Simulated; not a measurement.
Species: C15Si15H36 rod of 6 cages (charge 0, multiplicity 1).

The numbers are results of PBE-D3(BJ)/def2-SVP, not measurements. No frequencies were computed at this level.

Input:
```yaml
crystal:
  periodic: [false, false, false]
  atoms:
    - { symbol: Si, position_ang: [-0.543951, 1.651829, -0.513949] }
    - { symbol: C, position_ang: [-1.623842, 0.536687, 0.579518] }
    - { symbol: C, position_ang: [0.551472, 0.551469, -1.617243] }
    - { symbol: C, position_ang: [0.57456, 2.742522, 0.568977] }
    - { symbol: Si, position_ang: [-2.740718, -0.543953, -0.511193] }
    - { symbol: Si, position_ang: [-0.542756, -0.542746, -2.70628] }
    - { symbol: Si, position_ang: [-0.544033, -0.544031, 1.718946] }
    - { symbol: Si, position_ang: [1.651823, -0.543968, -0.513953] }
    - { symbol: Si, position_ang: [1.640599, 1.640587, -2.716177] }
    - { symbol: Si, position_ang: [1.665541, 1.66552, 1.706064] }
    - { symbol: Si, position_ang: [1.650514, 3.862375, -0.521973] }
    - { symbol: C, position_ang: [-1.638112, -1.638092, -1.617806] }
    - { symbol: C, position_ang: [0.536671, -1.623848, 0.579514] }
    - { symbol: C, position_ang: [0.56372, 0.563709, 2.799938] }
    - { symbol: C, position_ang: [2.742529, 0.57453, 0.568973] }
    - { symbol: C, position_ang: [2.723507, 2.723482, -1.602257] }
    - { symbol: Si, position_ang: [-0.543982, -2.740712, -0.511196] }
    - { symbol: Si, position_ang: [3.862392, 1.650474, -0.521977] }
    - { symbol: C, position_ang: [-3.835249, -1.673176, 0.568075] }
    - { symbol: C, position_ang: [-1.660678, -1.660665, 2.787993] }
    - { symbol: C, position_ang: [2.784048, 2.784014, 2.778609] }
    - { symbol: C, position_ang: [2.765878, 4.94042, 0.58341] }
    - { symbol: Si, position_ang: [-2.728536, -2.728503, -2.71745] }
    - { symbol: Si, position_ang: [-2.760085, -2.760059, 1.699215] }
    - { symbol: Si, position_ang: [3.884815, 3.884772, 1.695188] }
    - { symbol: C, position_ang: [-1.673215, -3.835232, 0.568071] }
    - { symbol: C, position_ang: [4.94045, 2.765826, 0.583406] }
    - { symbol: Si, position_ang: [-4.950238, -2.741157, -0.526382] }
    - { symbol: C, position_ang: [-3.813803, -3.81376, -1.599538] }
    - { symbol: Si, position_ang: [-2.741209, -4.950209, -0.526386] }
    - { symbol: H, position_ang: [-1.419064, 2.524791, -1.346831] }
    - { symbol: H, position_ang: [-2.258913, 1.172292, 1.195822] }
    - { symbol: H, position_ang: [-0.060494, 3.373476, 1.190122] }
    - { symbol: H, position_ang: [-3.61661, 0.331483, -1.340483] }
    - { symbol: H, position_ang: [0.292771, -1.383025, -3.591812] }
    - { symbol: H, position_ang: [-1.383028, 0.292792, -3.591809] }
    - { symbol: H, position_ang: [2.524774, -1.419089, -1.346838] }
    - { symbol: H, position_ang: [2.494388, 0.817361, -3.597677] }
    - { symbol: H, position_ang: [0.817381, 2.494386, -3.597675] }
    - { symbol: H, position_ang: [0.810622, 4.752841, -1.363894] }
    - { symbol: H, position_ang: [1.172271, -2.258927, 1.195816] }
    - { symbol: H, position_ang: [-0.048991, 1.180537, 3.45247] }
    - { symbol: H, position_ang: [1.180543, -0.04901, 3.452468] }
    - { symbol: H, position_ang: [3.373477, -0.060531, 1.190116] }
    - { symbol: H, position_ang: [3.346618, 3.346587, -2.242991] }
    - { symbol: H, position_ang: [0.331443, -3.616611, -1.34049] }
    - { symbol: H, position_ang: [4.752847, 0.810574, -1.363901] }
    - { symbol: H, position_ang: [-4.468756, -1.043354, 1.191737] }
    - { symbol: H, position_ang: [-2.281472, -1.051892, 3.440398] }
    - { symbol: H, position_ang: [-1.05191, -2.281467, 3.440396] }
    - { symbol: H, position_ang: [2.172449, 3.40224, 3.43124] }
    - { symbol: H, position_ang: [3.402268, 2.172408, 3.431238] }
    - { symbol: H, position_ang: [2.150652, 5.595738, 1.194846] }
    - { symbol: H, position_ang: [3.37611, 5.590411, -0.038746] }
    - { symbol: H, position_ang: [-1.907682, -3.583798, -3.599681] }
    - { symbol: H, position_ang: [-3.583825, -1.907638, -3.599678] }
    - { symbol: H, position_ang: [-3.610518, -3.610485, 2.574623] }
    - { symbol: H, position_ang: [4.74901, 4.748956, 2.537591] }
    - { symbol: H, position_ang: [-1.043399, -4.468747, 1.191731] }
    - { symbol: H, position_ang: [5.595763, 2.150591, 1.19484] }
    - { symbol: H, position_ang: [5.590446, 3.376051, -0.038749] }
    - { symbol: H, position_ang: [-5.831555, -1.90356, -1.363843] }
    - { symbol: H, position_ang: [-5.836574, -3.587154, 0.299527] }
    - { symbol: H, position_ang: [-4.438116, -4.438065, -2.237698] }
    - { symbol: H, position_ang: [-1.903623, -5.831533, -1.36385] }
    - { symbol: H, position_ang: [-3.587215, -5.836537, 0.299523] }
basis:
  gaussian: { orbitals: def2-svp }
hamiltonian:
  xc: pbe
  dispersion: d3bj
relax:
  max_steps: 150
  f_tol: 0.02
scf:
  lower_state_search: "off"
```

Output:

```
Functional definition: PBE
these checks for a lower state are left out or cut short: stability, starts, cluster_reference, orbital_swaps, neighbouring_geometries, increment
7398 factors; their error is unknown
mean field evaluation 1: about -134103.8033 eV, gradient 1.9e2 eV
mean field evaluation 2: about -133934.7196 eV, gradient 3.0e2 eV
mean field evaluation 4: about -134185.3412 eV, gradient 2.4e1 eV
mean field evaluation 8: about -134186.8815 eV, gradient 4.1e-1 eV
mean field evaluation 16: about -134186.3110 eV, gradient 3.6e-3 eV
mean field -134186.31097845 eV, -4931.2559737095 hartree, gradient 6.4e-6 eV, S^2 0.000000; 0 other end points of the search recorded, 0 dependent functions left out
reference -134186.31106664 eV, -4931.2559769505 hartree; 168, 168 occupied and 492, 492 virtual orbitals, 7398 factors
relax step   1: F+E_penalty+E_count = -134190.74430466 eV  Δ(F+E_penalty+E_count) = +0.000e0 eV  max|allowed force component| = 1.173e0 eV/Å  Δτ_max = 0.0000 Å  (24 SCF iters, accepted)
these checks for a lower state are left out or cut short: stability, starts, cluster_reference, orbital_swaps, neighbouring_geometries, increment
7398 factors; their error is unknown
mean field evaluation 32: about -134186.6480 eV, gradient 4.8e-4 eV
mean field -134186.64802654 eV, -4931.2683599985 hartree, gradient 3.0e-6 eV, S^2 0.000000; 0 other end points of the search recorded, 0 dependent functions left out
reference -134186.64811520 eV, -4931.2683632566 hartree; 168, 168 occupied and 492, 492 virtual orbitals, 7398 factors
relax step   2: F+E_penalty+E_count = -134191.06777297 eV  Δ(F+E_penalty+E_count) = -3.235e-1 eV  max|allowed force component| = 3.091e-1 eV/Å  Δτ_max = 0.0628 Å  (20 SCF iters, accepted)
these checks for a lower state are left out or cut short: stability, starts, cluster_reference, orbital_swaps, neighbouring_geometries, increment
7398 factors; their error is unknown
mean field -134186.67859760 eV, -4931.2694834643 hartree, gradient 2.1e-6 eV, S^2 0.000000; 0 other end points of the search recorded, 0 dependent functions left out
reference -134186.67868615 eV, -4931.2694867182 hartree; 168, 168 occupied and 492, 492 virtual orbitals, 7398 factors
relax step   3: F+E_penalty+E_count = -134191.09802222 eV  Δ(F+E_penalty+E_count) = -3.025e-2 eV  max|allowed force component| = 4.420e-2 eV/Å  Δτ_max = 0.0241 Å  (22 SCF iters, accepted)
these checks for a lower state are left out or cut short: stability, starts, cluster_reference, orbital_swaps, neighbouring_geometries, increment
7398 factors; their error is unknown
mean field -134186.66954999 eV, -4931.2691509708 hartree, gradient 2.1e-6 eV, S^2 0.000000; 0 other end points of the search recorded, 0 dependent functions left out
reference -134186.66963855 eV, -4931.2691542252 hartree; 168, 168 occupied and 492, 492 virtual orbitals, 7398 factors
relax step   4: F+E_penalty+E_count = -134191.08996934 eV  Δ(F+E_penalty+E_count) = +8.053e-3 eV  max|allowed force component| = 2.439e-1 eV/Å  Δτ_max = 0.0103 Å  (22 SCF iters, rejected (line search))
these checks for a lower state are left out or cut short: stability, starts, cluster_reference, orbital_swaps, neighbouring_geometries, increment
7398 factors; their error is unknown
mean field -134186.68002356 eV, -4931.2695358672 hartree, gradient 2.5e-6 eV, S^2 0.000000; 0 other end points of the search recorded, 0 dependent functions left out
reference -134186.68011212 eV, -4931.2695391217 hartree; 168, 168 occupied and 492, 492 virtual orbitals, 7398 factors
relax step   5: F+E_penalty+E_count = -134191.09952771 eV  Δ(F+E_penalty+E_count) = -1.505e-3 eV  max|allowed force component| = 5.178e-3 eV/Å  Δτ_max = 0.0049 Å  (15 SCF iters, accepted)
Total energy: -134191.09961627 eV, -4931.4319529037 hartree
Atom 0 at    -0.534908     1.655189    -0.496187 Å, force    -0.003089     0.002354    -0.001159 eV/Å
Atom 1 at    -1.624284     0.530020     0.579844 Å, force     0.000365     0.000016     0.000037 eV/Å
Atom 2 at     0.556689     0.556686    -1.609603 Å, force     0.001691     0.001691    -0.002456 eV/Å
Atom 3 at     0.589921     2.749880     0.571451 Å, force     0.001033    -0.000144     0.001033 eV/Å
Atom 4 at    -2.746958    -0.556165    -0.497614 Å, force    -0.003810     0.000952    -0.001535 eV/Å
Atom 5 at    -0.544991    -0.544981    -2.691964 Å, force    -0.001482    -0.001482    -0.000992 eV/Å
Atom 6 at    -0.545621    -0.545619     1.721542 Å, force     0.000235     0.000235     0.005178 eV/Å
Atom 7 at     1.655184    -0.534925    -0.496191 Å, force     0.002354    -0.003089    -0.001159 eV/Å
Atom 8 at     1.653105     1.653093    -2.706509 Å, force     0.000053     0.000053     0.000016 eV/Å
Atom 9 at     1.675904     1.675882     1.711216 Å, force    -0.000974    -0.000974     0.003272 eV/Å
Atom 10 at     1.673113     3.877255    -0.510352 Å, force    -0.002606     0.002605    -0.002861 eV/Å
Atom 11 at    -1.650095    -1.650075    -1.611416 Å, force     0.000655     0.000655    -0.000460 eV/Å
Atom 12 at     0.530004    -1.624290     0.579840 Å, force     0.000016     0.000365     0.000037 eV/Å
Atom 13 at     0.566539     0.566528     2.776414 Å, force     0.000103     0.000103    -0.003308 eV/Å
Atom 14 at     2.749887     0.589891     0.571447 Å, force    -0.000144     0.001033     0.001033 eV/Å
Atom 15 at     2.742916     2.742891    -1.600875 Å, force     0.002369     0.002369    -0.001365 eV/Å
Atom 16 at    -0.556194    -2.746952    -0.497617 Å, force     0.000952    -0.003810    -0.001535 eV/Å
Atom 17 at     3.877272     1.673073    -0.510356 Å, force     0.002605    -0.002606    -0.002861 eV/Å
Atom 18 at    -3.847077    -1.684941     0.569718 Å, force    -0.000378    -0.000638    -0.000316 eV/Å
Atom 19 at    -1.659346    -1.659333     2.776385 Å, force     0.001071     0.001071    -0.003130 eV/Å
Atom 20 at     2.789370     2.789335     2.768900 Å, force    -0.001639    -0.001639    -0.001927 eV/Å
Atom 21 at     2.781989     4.956081     0.587477 Å, force     0.001791     0.001088     0.000425 eV/Å
Atom 22 at    -2.743296    -2.743263    -2.713493 Å, force    -0.001837    -0.001837    -0.000403 eV/Å
Atom 23 at    -2.762964    -2.762938     1.701958 Å, force    -0.001036    -0.001036     0.004205 eV/Å
Atom 24 at     3.897078     3.897035     1.698179 Å, force     0.002001     0.002001     0.003684 eV/Å
Atom 25 at    -1.684980    -3.847060     0.569714 Å, force    -0.000638    -0.000378    -0.000316 eV/Å
Atom 26 at     4.956111     2.781937     0.587473 Å, force     0.001088     0.001791     0.000425 eV/Å
Atom 27 at    -4.963900    -2.757835    -0.526701 Å, force    -0.001808     0.000322    -0.000186 eV/Å
Atom 28 at    -3.838181    -3.838137    -1.610359 Å, force    -0.001947    -0.001947    -0.000561 eV/Å
Atom 29 at    -2.757887    -4.963870    -0.526705 Å, force     0.000322    -0.001808    -0.000186 eV/Å
Atom 30 at    -1.411790     2.521650    -1.369722 Å, force     0.001520    -0.001214     0.001417 eV/Å
Atom 31 at    -2.275420     1.180920     1.208214 Å, force     0.001040    -0.001525    -0.001457 eV/Å
Atom 32 at    -0.062173     3.392991     1.206805 Å, force     0.000908    -0.000095    -0.001895 eV/Å
Atom 33 at    -3.620058     0.315443    -1.369383 Å, force     0.001082    -0.001068     0.001258 eV/Å
Atom 34 at     0.315850    -1.409940    -3.579809 Å, force    -0.000603     0.000701     0.001419 eV/Å
Atom 35 at    -1.409943     0.315871    -3.579806 Å, force     0.000701    -0.000603     0.001419 eV/Å
Atom 36 at     2.521633    -1.411815    -1.369729 Å, force    -0.001214     0.001520     0.001417 eV/Å
Atom 37 at     2.509390     0.784728    -3.595718 Å, force     0.000040     0.001411     0.001263 eV/Å
Atom 38 at     0.784748     2.509388    -3.595716 Å, force     0.001411     0.000040     0.001263 eV/Å
Atom 39 at     0.799180     4.747052    -1.383627 Å, force     0.000998    -0.000420     0.001545 eV/Å
Atom 40 at     1.180899    -2.275435     1.208208 Å, force    -0.001525     0.001040    -0.001457 eV/Å
Atom 41 at    -0.064567     1.200943     3.437141 Å, force     0.001298    -0.001275     0.000054 eV/Å
Atom 42 at     1.200948    -0.064586     3.437139 Å, force    -0.001275     0.001298     0.000054 eV/Å
Atom 43 at     3.392992    -0.062211     1.206799 Å, force    -0.000095     0.000908    -0.001895 eV/Å
Atom 44 at     3.378097     3.378065    -2.259485 Å, force     0.000067     0.000067    -0.000025 eV/Å
Atom 45 at     0.315403    -3.620059    -1.369390 Å, force    -0.001068     0.001082     0.001258 eV/Å
Atom 46 at     4.747058     0.799132    -1.383634 Å, force    -0.000420     0.000998     0.001545 eV/Å
Atom 47 at    -4.492332    -1.035970     1.204803 Å, force    -0.000292    -0.001466    -0.001251 eV/Å
Atom 48 at    -2.295094    -1.029899     3.437084 Å, force     0.000755    -0.001613    -0.000171 eV/Å
Atom 49 at    -1.029917    -2.295089     3.437083 Å, force    -0.001613     0.000755    -0.000171 eV/Å
Atom 50 at     2.153314     3.417315     3.430704 Å, force     0.002229    -0.000135    -0.000037 eV/Å
Atom 51 at     3.417344     2.153272     3.430702 Å, force    -0.000135     0.002229    -0.000037 eV/Å
Atom 52 at     2.144630     5.619614     1.211925 Å, force     0.001481    -0.000303    -0.001456 eV/Å
Atom 53 at     3.404258     5.616022    -0.055592 Å, force    -0.000809     0.000595     0.000962 eV/Å
Atom 54 at    -1.877079    -3.603323    -3.600491 Å, force    -0.000991    -0.000013     0.001687 eV/Å
Atom 55 at    -3.603349    -1.877035    -3.600488 Å, force    -0.000013    -0.000991     0.001687 eV/Å
Atom 56 at    -3.638431    -3.638397     2.568066 Å, force     0.000244     0.000244     0.000267 eV/Å
Atom 57 at     4.773135     4.773081     2.563703 Å, force     0.000181     0.000181     0.001323 eV/Å
Atom 58 at    -1.036015    -4.492323     1.204797 Å, force    -0.001466    -0.000292    -0.001251 eV/Å
Atom 59 at     5.619639     2.144569     1.211919 Å, force    -0.000303     0.001481    -0.001456 eV/Å
Atom 60 at     5.616057     3.404199    -0.055595 Å, force     0.000595    -0.000809     0.000962 eV/Å
Atom 61 at    -5.844463    -1.889885    -1.391677 Å, force     0.000925    -0.000527     0.000197 eV/Å
Atom 62 at    -5.859977    -3.624611     0.324016 Å, force    -0.000098    -0.000069    -0.000670 eV/Å
Atom 63 at    -4.473541    -4.473490    -2.267201 Å, force    -0.000275    -0.000275     0.000077 eV/Å
Atom 64 at    -1.889948    -5.844441    -1.391684 Å, force    -0.000527     0.000925     0.000197 eV/Å
Atom 65 at    -3.624672    -5.859940     0.324012 Å, force    -0.000069    -0.000098    -0.000670 eV/Å
Dipole moment:     0.267016     0.267012     0.876641 e Å
Checks for a lower state left out: stability, starts, cluster_reference, orbital_swaps, neighbouring_geometries, increment
```

Cost: very roughly 6 core-minutes.
